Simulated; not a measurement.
Reactions of C₃H₇AlSi, SMILES `CC1=C[SiH]1[AlH2]`.

Calculated with an electronic-structure code (gas phase, PBE0-D4/def2-TZVP geometries, no zero-point term in ΔE). CBS: MP2 limit from def2 TZ/QZ plus the TZ coupled-cluster correction, frozen cores. This one scheme is used for every species. Each species was taken in one conformer, which may not be the lowest. Close contacts that the SMILES don't draw, and that count in the energies: Al···F 2.01 Å in `FC[SiH2][NH][AlH2]`.

**Question.** Order these by ΔE at CCSD(T)/CBS, lowest first. (Estimate.)
A. `CC1=C[SiH]1[AlH2]` + `FC[SiH3]` → `F[CH]([AlH2])[SiH3]` + `CC1=C[SiH2]1`
B. `CC1=C[SiH]1[AlH2]` + `N[SiH2]CF` → `FC[SiH2][NH][AlH2]` + `CC1=C[SiH2]1`
C. `CC1=C[SiH]1[AlH2]` + HCl → `[AlH2][Cl]` + `CC1=C[SiH2]1`

**Answer.** C (-1.65 eV), B (-1.29 eV), A (+0.21 eV).

Largest T1 diagnostic: 0.014, for `CC1=C[SiH]1[AlH2]`.

Wall times of runs on species here: PBE0-D4/def2-TZVP vibrational analysis (7 runs), 1.5 s to 3 min each. They ran on 2 to 4 threads of various Arm Neoverse and Intel Xeon processors (where recorded). Some shared hosts; development build.
